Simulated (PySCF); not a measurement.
Atom-mapped SMILES (the numbers label the heavy atoms): `[BH2:1][C@H:2]1[CH:3]=[C:4]1[B:5]([Cl:6])[Cl:7]` (H(Xn): hydrogen on atom n).

Geometry: PBE0-D3(BJ)/def2-SVP; GIAO shifts from PySCF, gas phase, non-relativistic, averaged over equivalent atoms.

At PBE0/def2-SVP (126 basis functions, 11 s wall time on 1 thread of an Arm Neoverse V1, shared host):
```json
{"atoms": "B1", "δ (ppm)": "78.5"}
{"atoms": "B5", "δ (ppm)": "48.2"}
{"atoms": "C3", "δ (ppm)": "146.7"}
{"atoms": "C4", "δ (ppm)": "116.8"}
{"atoms": "C2", "δ (ppm)": "30.2"}
{"atoms": "Cl6/Cl7", "δ (ppm)": "244.1"}
{"atoms": "H(C3)", "δ (ppm)": "8.67"}
{"atoms": "H(B1)", "δ (ppm)": "7.16"}
{"atoms": "H(C2)", "δ (ppm)": "2.06"}
```

δ = σ(ref) − σ, references computed at the same level: 11B (110.67 ppm) against BF3·OEt2; TMS for 13C (193.72 ppm) and 1H (31.34 ppm); 35Cl (968.34 ppm) vs HCl.

What do these become at BHandHLYP/pcSseg-1?

## Answers


| atoms | δ at BHandHLYP/pcSseg-1 | change |
| --- | --- | --- |
| B1 | 83.6 | +5.1 |
| B5 | 53.0 | +4.8 |
| C3 | 159.9 | +13.2 |
| C4 | 124.0 | +7.2 |
| C2 | 26.8 | -3.4 |
| Cl6/Cl7 | 230.3 | -13.8 |
| H(C3) | 9.06 | +0.39 |
| H(B1) | 6.66 | -0.50 |
| H(C2) | 1.96 | -0.10 |

Referencing at the same level of theory: 11B (104.59 ppm) vs BF3·OEt2; 13C (183.98 ppm), 1H (31.44 ppm) against TMS; 35Cl (941.73 ppm) against HCl.

The largest change is at Cl6/Cl7 (chlorine bonded to B). Cost: 153 basis functions, 13 s wall time on 1 thread of an Arm Neoverse V1, shared host. The order of the carbon signals is the same at both levels.

A carbon bonded to boron is broadened by the quadrupolar boron nucleus and is often missing from a measured spectrum.
